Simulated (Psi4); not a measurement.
HCl3OZr, triplet, geometry from GFN2-xTB (such geometries of metal compounds can be far from the true shape) (an excited state: Zr(IV) in ZrCl3(OH) is d0, so the ground state is a closed-shell singlet) (core potentials on Zr).

The Psi4 input:
```
memory 2 GB

molecule {
0 3
  Zr   -0.32749238    0.36446577   -0.05221936
  Cl    1.58216371    1.38485456   -0.78301165
  Cl    0.41907404   -0.99997449    1.74849642
  Cl   -0.12213121   -1.86119446   -0.86824588
  O    -2.01062156    1.10267398    0.05293379
  H    -2.76014362    1.69732219    0.01224287
}

set basis def2-svp
set reference uhf

energy('scf')
print_variables()
```

Q: What is the computed <S^2> (HF/def2-SVP (Psi4))?

A: 2.019

Q: What total energy does HF/def2-SVP give?

A: -1500.1354 Eh

Q: Estimate the number of basis functions that HF/def2-SVP returns for this input.

A: 104

Q: Estimate the dipole moment that HF/def2-SVP returns for this input.

A: 3.35 D

These values belong to the state on which the SCF converged, which isn't shown to be the lowest.
